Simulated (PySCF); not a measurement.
Here is a job for PySCF.
```python
from pyscf import gto, scf, dft

mol = gto.Mole()
mol.atom = '''
    N    -0.000000   -0.000000   -1.042078
    P     0.000000    0.000000    0.486303
'''
mol.basis = '6-31g*'
mol.charge = 0
mol.spin = 2
mol.verbose = 3
mol.build()

mf = dft.UKS(mol)
mf.xc = 'bhandhlyp'
mf = mf.density_fit(auxbasis='def2-universal-jkfit')
mf.kernel()
```

Problem. What is the computed number of basis functions (DF-BHANDHLYP/6-31G* in PySCF)?

Solution. 32

Problem. What is the computed <S^2> (DF-BHANDHLYP/6-31G*)?

Solution. 2.056

Problem. Estimate the total energy that DF-BHANDHLYP/6-31G* returns for this input.

Solution. -10771.9339 eV

These values belong to triplet PN, an excited state: the molecule's ground state is a singlet. The triplet solution on which the SCF converged isn't shown to be the lowest triplet.
